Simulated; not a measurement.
Tl4+, 77 electrons, occupied as [Kr] 4d10 4f14 5p6 5d9 6d2 (not the ground configuration). Method: non-relativistic Kohn-Sham, PBEsol, spin-polarised, spherical densities, point nucleus; open shells are filled with parallel spins first (spin-orbit coupling, left out, can overturn this in heavy ions); relativity is left out, which matters for an element this heavy; computed with a radial shooting solver on a logarithmic mesh with Libxc functionals.

Normalised radial functions P(r) = r R(r), r in bohr:

```
   r/bohr * 4f down, o 5p down (the largest magnitude, 1.52, reaches the edge; | marks zero, & curves that meet)
 0.003317                             &
 0.004496                             &
 0.006142                             *o
 0.008324                             *o
  0.01128                             * o
  0.01529                             *  o
  0.02089                             *   o
  0.02831                             *    o
  0.03836                             *     o
  0.05199                             |*   o
  0.07047                             |o*
  0.09627                         o   |    *
   0.1305                     o       |        *
   0.1768                        o    |               *
   0.2396                             |   o                  *
   0.3274                             |          o               *
   0.4437                             |      o                 *
   0.6013                     o       |                  *
    0.815         o                   |         *
    1.104          o                  |   *
    1.509                   o         |*
    2.045                          o  *
    2.771                            o*
    3.756                             &
    5.131                             &
    6.954                             &
    9.425                             &
```

4f down: eigenvalue -199.96 eV, 0 radial nodes, <r> = 0.455 bohr, 90 % of the charge inside 0.720 bohr. 5p down: eigenvalue -133.04 eV, 3 radial nodes at r = 0.0760, 0.214, 0.517 bohr, <r> = 1.02 bohr, 90 % of the charge inside 1.45 bohr.

The calculation behind this took 0.29 s (wall time) on one thread (processor not recorded).
